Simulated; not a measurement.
Ta I, configuration [Xe] 4f14 5d2 6s2 6p1 (not the ground configuration). Method: scalar-relativistic Kohn-Sham, exchange-only B88, spin-polarised, spherical densities, point nucleus; open shells are filled with parallel spins first (spin-orbit coupling, left out, can overturn this in heavy ions); computed with a radial shooting solver on a logarithmic mesh with Libxc functionals.

X-ray form factor f0, the Fourier transform of the density (f0(0) = 73):

sin(theta)/lambda (1/angstrom),f0 (electrons)
0.05,71.588
0.1,68.441
0.15,64.920
0.2,61.452
0.25,58.062
0.3,54.741
0.4,48.460
0.5,42.913
0.6,38.167
0.8,30.615
1,25.015
1.25,20.211
1.5,17.202
2,13.617

Timing: the run behind this took 0.48 s of wall time on one thread (processor not recorded).
